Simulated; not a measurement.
Born–Oppenheimer molecular dynamics of Cl₂FGeH (5 atoms, charge 0, multiplicity 1). It starts from a relaxed structure.

Method: RKS BHLYP/def2-SVP.

- ensemble: NVT, Nosé–Hoover chain
- time step: 0.5 fs
- steps asked: 150
- set temperature: 50 K
- thermostat: time constant 100 fs, chain length 1
- temperature schedule: 37 steps to 50 K, then 113 steps to 150 K
- seed: 295497

First frame:

```xyz
5
Properties=species:S:1:pos:R:3
Ge -0.005 0.009 -0.059
F 0.018 -0.030 1.654
Cl 2.022 -0.023 -0.699
H -0.727 1.260 -0.511
Cl -0.990 -1.762 -0.700
```

(1) What does the run give?

(2) What happens to the structure?

(3) How do temperature and energy run in time?

## Answers

(1) All steps were run.

```yaml
steps_done: 150
time_covered: 75 fs
mean_temperature_over_the_second_half: 22 K
spread_of_the_potential_energy_over_the_second_half: 0.8 meV per atom
mean_potential_energy_of_the_second_half_above_the_start: 2.4 meV per atom
```

The conserved energy stayed within 0.00081 meV per atom of its start (net change 0 meV per atom), so the integration is sound. The schedule's set-point averaged 117 K over the second half and the system 22 K, so it lags behind the ramp. A run of 0.075 ps of so small a system gives no equilibrium averages.

(2) The same pairs are bonded in the first frame and the last. Pairs count as bonded within 1.25 times the sum of covalent radii (0.12 Å more for H–H). Another seed would give other details.

(3) 
| time (fs) | T (K) | potential energy less start (eV) | conserved less start (meV/atom) |
| --- | --- | --- | --- |
| 0 | 50 | 0.000 | 0.00 |
| 3.5 | 48 | 0.001 | 0.00 |
| 7 | 42 | 0.003 | 0.00 |
| 10.5 | 34 | 0.006 | 0.00 |
| 14 | 27 | 0.009 | 0.00 |
| 17.5 | 22 | 0.011 | 0.00 |
| 21 | 19 | 0.012 | 0.00 |
| 24.5 | 18 | 0.013 | 0.00 |
| 28 | 17 | 0.013 | 0.00 |
| 31.5 | 17 | 0.013 | 0.00 |
| 35 | 18 | 0.013 | 0.00 |
| 38.5 | 19 | 0.012 | 0.00 |
| 42 | 18 | 0.013 | 0.00 |
| 45.5 | 15 | 0.014 | 0.00 |
| 49 | 11 | 0.016 | 0.00 |
| 52.5 | 9 | 0.017 | 0.00 |
| 56 | 10 | 0.017 | 0.00 |
| 59.5 | 15 | 0.015 | 0.00 |
| 63 | 24 | 0.011 | 0.00 |
| 66.5 | 33 | 0.008 | 0.00 |
| 70 | 41 | 0.006 | 0.00 |
| 73.5 | 46 | 0.004 | 0.00 |

The run took 9.3 min on 1 thread of Arm Neoverse V1, with other jobs on the host, peak memory 0.18 GiB.
